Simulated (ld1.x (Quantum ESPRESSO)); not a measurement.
Pseudopotential generation for lanthanum (La): ultrasoft, LDA (PZ), non-relativistic.

```
Element                 : lanthanum (La)
Generator               : ld1.x (Quantum ESPRESSO) 7.5
Type                    : ultrasoft
Functional              : LDA (PZ)
Relativity              : non-relativistic
Frozen core             : [Xe]
Valence charge          : 3
Reference configuration : 4f0 5d1 6s0 6p0 (charge +2)
Partial waves           : 6s (bound, empty): rcut 2.50, rcutus 3.45 bohr; 6s channel at 1 Ry: rcut 2.50, rcutus 3.45 bohr; 6p (bound, empty): rcut 3.45, rcutus 4.20 bohr; 6p channel at 2.25 Ry: rcut 3.45, rcutus 4.20 bohr; 5d (bound): rcut 3.20, rcutus 3.60 bohr; 5d channel at 1.25 Ry: rcut 3.20, rcutus 3.60 bohr; 4f (bound, empty): rcut 1.45, rcutus 1.70 bohr; 4f channel at 2.9 Ry: rcut 1.45, rcutus 1.70 bohr
Local potential         : all-electron potential smoothed inside 2.65 bohr (lloc = -1)
Core correction         : none
Augmentation charge     : PSQ, radius 1.65 bohr
```

All-electron outer shells of the reference configuration (LDA (PZ), non-relativistic, ld1.x):

```csv
shell,level (eV),outermost node (bohr),outermost maximum (bohr)
5s,-48.39,0.81,1.47
5p,-34.70,0.84,1.60
4f,-20.51,–,0.72
5d,-15.34,0.94,2.11
6s,-13.05,1.91,3.51
6p,-9.82,2.15,4.08
```

Problem. Does the potential have ghost states?

Solution. Ghost state, extra bound levels that the all-electron valence spectrum of the same l lacks: p at -5.7 eV (s not tested). A true bound ghost makes a file unfit for plane-wave use. The logarithmic derivative shows an extra or strongly shifted pseudo pole above the reference energy (p near -0.43 Ry).

Problem. Is the overlap operator S = 1 + Σ q|β⟩⟨β| positive definite (Bessel basis up to 400 Ry)?

Solution. No: its lowest eigenvalue is -0.056, in the s channel, so the generalised eigenproblem breaks down once the basis is large enough.

Its largest configuration-test error is +876 meV (4f1 5d1 6s0 6p0). Test run stopped at test 9 of 9 (negative rho), 6 before it not solved. Not counted: 4f0 5d1.5 6s1.5 6p0 (solver errors, printed error -23.7 eV); 4f0 5d1 6s2 6p0 (solver errors, printed error -23.0 eV); 4f0 5d1 6s1.5 6p0 (solver errors, printed error -15.9 eV); 3 more.

Its overlap operator is not positive definite in a basis up to 400 Ry (lowest eigenvalue s -0.06), so the file is unfit for use: the generalised eigenproblem breaks down once the basis is large enough, and its test numbers describe a broken file.

The calculation behind this took 4.1 s (wall time) on one thread (processor not recorded).
